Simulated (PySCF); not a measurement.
PySCF input for CF, SMILES F[C] (connectivity only; charge and spin as stated), charge +1, multiplicity 1, HF/def2-TZVPD. The structure is a stationary point at PBE0-D3(BJ)/def2-TZVPD.

```python
import numpy as np
from pyscf import gto, scf, dft, lo
from pyscf.data import radii
from pyscf.prop.polarizability import rks as pol

mol = gto.M(
    atom='''
    C     0.00000000    0.00000000   -0.69177940
    F     0.00000000    0.00000000    0.46118627
    ''',
    basis='def2-TZVPD',
    charge=1,
    spin=0,
    symmetry=True,
    symmetry_subgroup='C2v',
    max_memory=1600,
    verbose=4,
)
mf = scf.RHF(mol).density_fit(auxbasis='def2-universal-jkfit')
mf.conv_tol = 1e-10
mf.max_cycle = 100
mf.kernel()
mf.analyze()

# [left out here: the lines that compute and print the populations, bond orders and multipoles]
```

Log of the run:

```
PySCF version 2.14.0

[INPUT] verbose = 4
[INPUT] num. atoms = 2
[INPUT] num. electrons = 14
[INPUT] charge = 1
[INPUT] spin (= nelec alpha-beta = 2S) = 0
[INPUT] symmetry True subgroup C2v
[INPUT] Mole.unit = angstrom
[INPUT] Symbol           X                Y                Z      unit          X                Y                Z       unit  Magmom
[INPUT]  1 C      0.000000000000   0.000000000000  -0.691779400000 AA    0.000000000000   0.000000000000  -1.307273604616 Bohr   0.0
[INPUT]  2 F      0.000000000000   0.000000000000   0.461186270000 AA    0.000000000000   0.000000000000   0.871515742710 Bohr   0.0

nuclear repulsion = 24.7844061043726
point group symmetry = Coov, use subgroup C2v
symmetry origin: [0.00000000e+00 0.00000000e+00 3.77945219e-09]
symmetry axis x: [1. 0. 0.]
symmetry axis y: [0. 1. 0.]
symmetry axis z: [0. 0. 1.]
num. orbitals of irrep A1 = 35
num. orbitals of irrep A2 = 8
num. orbitals of irrep B1 = 17
num. orbitals of irrep B2 = 17
number of shells = 27
number of NR pGTOs = 107
number of NR cGTOs = 77
basis = def2-TZVPD
ecp = {}


[settings echo left out]
init E= -137.511746619302
HOMO (A1) = -0.414956171247923  LUMO (B1) = 0.0107880828083831  gap/eV = 11.58509
cycle= 1 E= -136.816900241397  delta_E= 0.695  |g|= 0.594  |ddm|= 1.05
HOMO (A1) = -1.06547858326573  LUMO (B2) = -0.376359801361289  gap/eV = 18.75188
cycle= 2 E= -136.899506646028  delta_E= -0.0826  |g|= 0.209  |ddm|= 0.54
HOMO (A1) = -0.979930320316509  LUMO (B2) = -0.286926000480282  gap/eV = 18.85761
cycle= 3 E= -136.90601328833  delta_E= -0.00651  |g|= 0.0885  |ddm|= 0.143
HOMO (A1) = -0.973830039488668  LUMO (B1) = -0.274837411036988  gap/eV = 19.02056
cycle= 4 E= -136.907021377464  delta_E= -0.00101  |g|= 0.0121  |ddm|= 0.0425
HOMO (A1) = -0.97254817285517  LUMO (B2) = -0.272026804576915  gap/eV = 19.06216
cycle= 5 E= -136.9070842678  delta_E= -6.29e-05  |g|= 0.00324  |ddm|= 0.0197
HOMO (A1) = -0.97294152656664  LUMO (B2) = -0.272347422655527  gap/eV = 19.06414
cycle= 6 E= -136.90708900091  delta_E= -4.73e-06  |g|= 0.000773  |ddm|= 0.0043
HOMO (A1) = -0.972968319049787  LUMO (B1) = -0.272382231546646  gap/eV = 19.06392
cycle= 7 E= -136.907089310966  delta_E= -3.1e-07  |g|= 0.000147  |ddm|= 0.00122
HOMO (A1) = -0.972971110885268  LUMO (B2) = -0.272390001330873  gap/eV = 19.06378
cycle= 8 E= -136.907089318257  delta_E= -7.29e-09  |g|= 1.11e-05  |ddm|= 0.000197
HOMO (A1) = -0.972968281178034  LUMO (B1) = -0.272388877711181  gap/eV = 19.06374
cycle= 9 E= -136.907089318298  delta_E= -4.12e-11  |g|= 9.66e-07  |ddm|= 1.87e-05
HOMO (A1) = -0.972968171532177  LUMO (B1) = -0.272388756285284  gap/eV = 19.06374
Extra cycle  E= -136.907089318299  delta_E= -5.68e-13  |g|= 2.39e-07  |ddm|= 1.78e-06
converged SCF energy = -136.907089318299
**** SCF Summaries ****
Total Energy =                        -136.907089318298517
Nuclear Repulsion Energy =              24.784406104372565
One-electron Energy =                 -231.968773508955735
Two-electron Energy =                   70.277278086284667
Two-electron Coulomb Energy =           85.122575943500195
DFT Exchange-Correlation Energy =      -14.845297857215527
HOMO-LUMO gap [eV] =                    19.063736905949057
Wave-function symmetry = A1
occupancy for each irrep:     A1   A2   B1   B2
                               5    0    1    1
**** MO energy ****
MO #1 (A1 #1), energy= -26.8549766169114 occ= 2
MO #2 (A1 #2), energy= -11.8802778381023 occ= 2
MO #3 (A1 #3), energy= -2.2230122456337 occ= 2
MO #4 (A1 #4), energy= -1.37438948155484 occ= 2
MO #5 (B1 #1), energy= -1.20074227100921 occ= 2
MO #6 (B2 #1), energy= -1.20074227100921 occ= 2
MO #7 (A1 #5), energy= -0.972968171532177 occ= 2
MO #8 (B1 #2), energy= -0.272388756285284 occ= 0
MO #9 (B2 #2), energy= -0.272388756285284 occ= 0
MO #10 (A1 #6), energy= -0.116723728496609 occ= 0
MO #11 (A1 #7), energy= -0.0566364788662987 occ= 0
MO #12 (B1 #3), energy= -0.0539372838523016 occ= 0
MO #13 (B2 #3), energy= -0.0539372838523031 occ= 0
MO #14 (A1 #8), energy= -0.00326941148482263 occ= 0
MO #15 (A1 #9), energy= 0.0464572881687708 occ= 0
MO #16 (A2 #1), energy= 0.0464572881687564 occ= 0
MO #17 (B1 #4), energy= 0.0977353027355832 occ= 0
MO #18 (B2 #4), energy= 0.0977353027355834 occ= 0
MO #19 (A1 #10), energy= 0.155585201698894 occ= 0
MO #20 (A1 #11), energy= 0.204552044780765 occ= 0
MO #21 (B1 #5), energy= 0.205570561748942 occ= 0
MO #22 (B2 #5), energy= 0.205570561748929 occ= 0
MO #23 (A1 #12), energy= 0.251873079462399 occ= 0
MO #24 (A1 #13), energy= 0.307775445465296 occ= 0
MO #25 (A1 #14), energy= 0.390154124088788 occ= 0
MO #26 (A2 #2), energy= 0.390154124088824 occ= 0
MO #27 (B1 #6), energy= 0.446021929827558 occ= 0
MO #28 (B2 #6), energy= 0.446021929827555 occ= 0
MO #29 (A1 #15), energy= 0.633755113487801 occ= 0
MO #30 (A1 #16), energy= 0.692856573027594 occ= 0
MO #31 (A2 #3), energy= 0.692856573027594 occ= 0
MO #32 (B1 #7), energy= 0.746322959654053 occ= 0
MO #33 (B2 #7), energy= 0.746322959654061 occ= 0
MO #34 (A1 #17), energy= 0.821294937367263 occ= 0
MO #35 (B1 #8), energy= 0.926187896691265 occ= 0
MO #36 (B2 #8), energy= 0.926187896691271 occ= 0
MO #37 (A1 #18), energy= 0.947279077693782 occ= 0
MO #38 (A1 #19), energy= 1.14303144661462 occ= 0
MO #39 (A1 #20), energy= 1.34713107499548 occ= 0
MO #40 (B1 #9), energy= 1.48961990448543 occ= 0
MO #41 (B2 #9), energy= 1.48961990448542 occ= 0
MO #42 (A1 #21), energy= 2.02282776688344 occ= 0
MO #43 (A2 #4), energy= 2.02282776688342 occ= 0
MO #44 (A1 #22), energy= 2.02726274008796 occ= 0
MO #45 (B1 #10), energy= 2.14259007913161 occ= 0
MO #46 (B2 #10), energy= 2.14259007913161 occ= 0
MO #47 (B1 #11), energy= 2.50923537465633 occ= 0
MO #48 (B2 #11), energy= 2.50923537465634 occ= 0
MO #49 (A1 #23), energy= 2.683766101097 occ= 0
MO #50 (A1 #24), energy= 2.79166451159696 occ= 0
MO #51 (A2 #5), energy= 2.79166451159693 occ= 0
MO #52 (A1 #25), energy= 2.95250784492386 occ= 0
MO #53 (A2 #6), energy= 2.95250784492384 occ= 0
MO #54 (B1 #12), energy= 3.09443456959572 occ= 0
MO #55 (B2 #12), energy= 3.09443456959572 occ= 0
MO #56 (A1 #26), energy= 3.13630142705605 occ= 0
MO #57 (B1 #13), energy= 3.26611023929622 occ= 0
MO #58 (B2 #13), energy= 3.26611023929623 occ= 0
MO #59 (A1 #27), energy= 3.85024699679731 occ= 0
MO #60 (B1 #14), energy= 3.97056534184953 occ= 0
MO #61 (B2 #14), energy= 3.97056534184952 occ= 0
MO #62 (A1 #28), energy= 4.16368261384969 occ= 0
MO #63 (A1 #29), energy= 5.09271567109275 occ= 0
MO #64 (B1 #15), energy= 6.88969209467004 occ= 0
MO #65 (B2 #15), energy= 6.88969209466999 occ= 0
MO #66 (A1 #30), energy= 7.13107816340581 occ= 0
MO #67 (A2 #7), energy= 7.13107816340586 occ= 0
MO #68 (B1 #16), energy= 7.59918479304197 occ= 0
MO #69 (B2 #16), energy= 7.59918479304196 occ= 0
MO #70 (A1 #31), energy= 7.830295495255 occ= 0
MO #71 (A1 #32), energy= 8.60122936300355 occ= 0
MO #72 (A2 #8), energy= 8.60122936300355 occ= 0
MO #73 (B1 #17), energy= 9.01813561221305 occ= 0
MO #74 (B2 #17), energy= 9.01813561221304 occ= 0
MO #75 (A1 #33), energy= 9.37716959266987 occ= 0
MO #76 (A1 #34), energy= 22.769109192797 occ= 0
MO #77 (A1 #35), energy= 58.4942676857352 occ= 0
 ** Mulliken pop on meta-lowdin orthogonal AOs  **
 ** Mulliken pop  **
pop of  0 C 1s            1.99998
pop of  0 C 2s            1.67984
pop of  0 C 3s            0.01041
pop of  0 C 4s            0.00241
pop of  0 C 5s            0.00054
pop of  0 C 6s            0.00002
pop of  0 C 2px           0.22464
pop of  0 C 2py           0.22464
pop of  0 C 2pz           0.89232
pop of  0 C 3px           0.00968
pop of  0 C 3py           0.00968
pop of  0 C 3pz           0.01691
pop of  0 C 4px           0.00050
pop of  0 C 4py           0.00050
pop of  0 C 4pz           0.00441
pop of  0 C 3dxy          0.00000
pop of  0 C 3dyz          0.00455
pop of  0 C 3dz^2         0.00805
pop of  0 C 3dxz          0.00455
pop of  0 C 3dx2-y2       0.00000
pop of  0 C 4dxy          0.00000
pop of  0 C 4dyz          0.00132
pop of  0 C 4dz^2         0.00014
pop of  0 C 4dxz          0.00132
pop of  0 C 4dx2-y2       0.00000
pop of  0 C 5dxy          0.00000
pop of  0 C 5dyz          0.00082
pop of  0 C 5dz^2         0.00133
pop of  0 C 5dxz          0.00082
pop of  0 C 5dx2-y2       0.00000
pop of  0 C 4f-3          0.00000
pop of  0 C 4f-2          0.00000
pop of  0 C 4f-1          0.00055
pop of  0 C 4f+0          0.00064
pop of  0 C 4f+1          0.00055
pop of  0 C 4f+2          0.00000
pop of  0 C 4f+3          0.00000
pop of  1 F 1s            1.99999
pop of  1 F 2s            1.73737
pop of  1 F 3s            0.00367
pop of  1 F 4s            0.00168
pop of  1 F 5s            0.00003
pop of  1 F 6s            0.00020
pop of  1 F 2px           1.74307
pop of  1 F 2py           1.74307
pop of  1 F 2pz           1.61325
pop of  1 F 3px           0.00655
pop of  1 F 3py           0.00655
pop of  1 F 3pz           0.00470
pop of  1 F 4px           0.00188
pop of  1 F 4py           0.00188
pop of  1 F 4pz           0.00081
pop of  1 F 5px           0.00000
pop of  1 F 5py           0.00000
pop of  1 F 5pz           0.00149
pop of  1 F 3dxy          0.00000
pop of  1 F 3dyz          0.00556
pop of  1 F 3dz^2         0.01513
pop of  1 F 3dxz          0.00556
pop of  1 F 3dx2-y2       0.00000
pop of  1 F 4dxy          0.00000
pop of  1 F 4dyz          0.00039
pop of  1 F 4dz^2         0.00340
pop of  1 F 4dxz          0.00039
pop of  1 F 4dx2-y2       0.00000
pop of  1 F 5dxy          0.00000
pop of  1 F 5dyz          0.00020
pop of  1 F 5dz^2         0.00036
pop of  1 F 5dxz          0.00020
pop of  1 F 5dx2-y2       0.00000
pop of  1 F 4f-3          0.00000
pop of  1 F 4f-2          0.00000
pop of  1 F 4f-1          0.00029
pop of  1 F 4f+0          0.00090
pop of  1 F 4f+1          0.00029
pop of  1 F 4f+2          0.00000
pop of  1 F 4f+3          0.00000
 [note: PySCF takes these on meta-Lowdin orbitals]
 ** Mulliken atomic charges  **
charge of    0C =      0.89888
charge of    1F =      0.10112

WARN: System has nonzero charge 1; the dipole moment is origin-dependent.
Location of origin: [0. 0. 0.]

Dipole moment(X, Y, Z, Debye):  0.00000,  0.00000, -1.31082
Mulliken charges [0.8584 0.1416] spin [0. 0.]
lowdin charges [0.6539 0.3461] spin [0. 0.]
meta_lowdin charges [0.8989 0.1011] spin [0. 0.]
IAO charges [0.9559 0.0441] spin [0. 0.]
bond order C1-F2: Mayer 1.664, Wiberg (Lowdin) 3.153
dipole / D [ 0.      0.     -1.3108] traceless quadrupole (Buckingham) / D A [[-0.0319  0.      0.    ]
 [ 0.     -0.0319  0.    ]
 [ 0.      0.      0.0638]]
ESP charges [0.6558 0.3442]
Isotropic polarizability 7.94780499555
Polarizability anisotropy 0.646750895137
```

The calculation finished and met its thresholds.
